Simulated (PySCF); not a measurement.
A side-by-side comparison of computed properties.

First species: BCl2(NCO), CBCl₂NO.
InChI=1S/CBCl2NO/c3-2(4)5-1-6

Second species: C4H9Al.
SMILES: `C1C[CH2][AlH][CH2]1`

Levels: wB97X-D/def2-SVPD for dipole moment, HOMO energy, LUMO energy, HOMO–LUMO gap, static isotropic polarisability and electronic spatial extent ⟨r²⟩ about the centre of nuclear charge; TDDFT wB97X-D/def2-SVPD for lowest singlet excitation; TDA wB97X-D/def2-SVPD for lowest triplet excitation (Tamm–Dancoff); PBE0-D3(BJ)/def2-SVP for rotational constant A and rotational constant C. Geometries: PBE0-D3(BJ)/def2-SVP. Each species is one conformer at its optimised geometry, gas phase, non-relativistic unless stated; the electronic structure was computed with PySCF and density fitting.

Values for the first species:

| Item | Value |
| --- | --- |
| Dipole moment | 0.20 D |
| HOMO energy | -10.96 eV |
| LUMO energy | -0.30 eV |
| HOMO–LUMO gap | 10.66 eV |
| Lowest singlet excitation | 5.57 eV |
| Lowest triplet excitation (Tamm–Dancoff) | 5.43 eV |
| Static isotropic polarisability | 63.7 au |
| Electronic spatial extent ⟨r²⟩ about the centre of nuclear charge | 1039 bohr² |
| Rotational constant A | 3.159 GHz |
| Rotational constant C | 0.955 GHz |

Task: Estimate the same properties for the second species, and the change in each.

Result: 
| property | first | second | second less first |
| --- | --- | --- | --- |
| dipole moment | 0.20 D | 0.12 D | -0.08 D |
| HOMO energy | -10.96 eV | -8.84 eV | +2.12 eV |
| LUMO energy | -0.30 eV | 0.72 eV | +1.02 eV |
| HOMO–LUMO gap | 10.66 eV | 9.56 eV | -1.10 eV |
| lowest singlet excitation | 5.57 eV | 4.78 eV | -0.79 eV |
| lowest triplet excitation (Tamm–Dancoff) | 5.43 eV | 4.56 eV | -0.87 eV |
| static isotropic polarisability | 63.7 au | 73.3 au | +9.6 au |
| electronic spatial extent ⟨r²⟩ about the centre of nuclear charge | 1039 bohr² | 540 bohr² | -499 bohr² |
| rotational constant A | 3.159 GHz | 5.322 GHz | +2.163 GHz |
| rotational constant C | 0.955 GHz | 2.601 GHz | +1.646 GHz |

On the first: In atomic units the dipole is 0.08 e·bohr (1 au = 2.5417 D). The principal polarisabilities are 41.5, 61.2 and 88.6 au; their mean is the isotropic value.

On the second: S1 lies 4.78 eV below the HOMO–LUMO gap; its leading configuration is HOMO→LUMO, weight 0.98. No computed singlet falls in the visible range (750 to 380 nm, 1.65 to 3.26 eV); S1 lies 1.52 eV above its blue end.

Wall times with 6 to 14 atoms in the input: PBE0-D3(BJ)/def2-SVP geometry optimisation (2 runs), 21 to 26 s each; TDDFT wB97X-D/def2-SVPD (2 runs), 11 to 42 s each. They ran on one thread (processor not recorded). The times give a sense of scale, and aren't a controlled comparison.
